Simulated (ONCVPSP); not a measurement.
Building the ONCV potential for erbium (PBE, scalar-relativistic).

```json
{"Element": "erbium (Er)", "Generator": "ONCVPSP 4.0.1", "Type": "optimised norm-conserving Vanderbilt (ONCV)", "Functional": "PBE", "Relativity": "scalar-relativistic", "Frozen core": "[Kr] 4d10", "Valence charge": "22", "Reference configuration": "4f12 5s2 5p6 5d1 6s1", "Partial waves": "5s+6s: rc 2.30 bohr, ncon 5, nbas 9, qcut 4.1 1/bohr, 2 projectors; 5p: rc 2.45 bohr, ncon 3, nbas 7, qcut 6.3 1/bohr, 2 projectors, debl 2.2 Ha; 5d: rc 3.65 bohr, ncon 3, nbas 8, qcut 3.5 1/bohr, 2 projectors, debl 3.5 Ha; 4f: rc 1.35 bohr, ncon 4, nbas 8, qcut 10.5 1/bohr, 3 projectors, debl 3.7 Ha", "Local potential": "polynomial inside 1.35 bohr (lpopt 5, dvloc0 1 Ha)", "Core correction": "Teter function, fcfact 5.5, rcfact 1.35"}
```

Does the generator finish with these settings?

Yes, a potential is produced and its reference levels are reproduced.

Estimate the cutoffs (Ha) at which the residual kinetic energy of the hardest occupied pseudo-wave falls to 1 and 0.1 mHa per electron.

102 Ha and 177 Ha.

Does the potential have ghost states?

No bound ghost flagged; GHOST(+) flagged for s at 76.5 eV, d at 318.6 eV.

Which valence shell sets the plane-wave cutoff?

4f: 102 Ha for 1 mHa per electron, against 9 Ha for 5p.

4 of 4 tests not solved or not reliable. Not counted: 4f12 5s2 5p6 5d0 6s2 (all-electron energy unsafe for a near-neutral lanthanide with less than one 5d electron, printed error +27 meV); 4f12 5s2 5p6 5d0 6s1 (all-electron energy unsafe for a near-neutral lanthanide with less than one 5d electron, printed error +62 meV).

Cost: the ONCVPSP run behind this needed 7 s on one thread (processor not recorded).
